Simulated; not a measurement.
Results of a calculation; reference values are marked as such.
Q: Md IV, configuration [Rn] 5f12. Code: a radial shooting solver on a logarithmic mesh with Libxc functionals. Model: scalar-relativistic Kohn-Sham, PBE, spin-unpolarised, spherical densities, finite nucleus; Fermi nuclear charge, rms radius 5.89 fm (estimated from 0.836 A^(1/3) + 0.57 fm). Some entries of the table are withheld. Estimate them.

| orbital | occ. | eigenvalue (hartree) | <1/r> (bohr^-1) | <r> (bohr) |
|---|---|---|---|---|
| 1s | 2 | (1) | 146.7 | 0.01181 |
| 2s | 2 | -1043.716 | 34.66 | 0.04950 |
| 2p | 6 | -835.2580 | 27.27 | 0.04751 |
| 3s | 2 | -271.9375 | 12.64 | 0.1281 |
| 3p | 6 | -215.2701 | 10.60 | 0.1346 |
| 3d | 10 | (2) | 9.712 | 0.1231 |
| 4s | 2 | (3) | 5.542 | 0.2748 |
| 4p | 6 | -55.23054 | 4.740 | (4) |
| 4d | 10 | -39.12570 | 4.273 | 0.3102 |
| 4f | 14 | -22.94439 | 3.933 | 0.2995 |
| 5s | 2 | -17.83244 | (5) | 0.5560 |
| 5p | 6 | -11.89960 | 2.178 | 0.6317 |
| 5d | 10 | -6.35504 | 1.832 | 0.7280 |
| 6s | 2 | -3.36739 | 1.095 | 1.215 |
| 6p | 6 | -1.97944 | 0.8453 | 1.527 |
| 5f | 12 | (6) | 1.285 | 1.032 |

A: 
(1) 1s eigenvalue (hartree): -5374.257
(2) 3d eigenvalue (hartree): -173.0122
(3) 4s eigenvalue (hartree): -73.66830
(4) 4p <r> (bohr): 0.3003
(5) 5s <1/r> (bohr^-1): 2.572
(6) 5f eigenvalue (hartree): -1.31564

Timing: the calculation behind this took 0.24 s on one thread (processor not recorded).
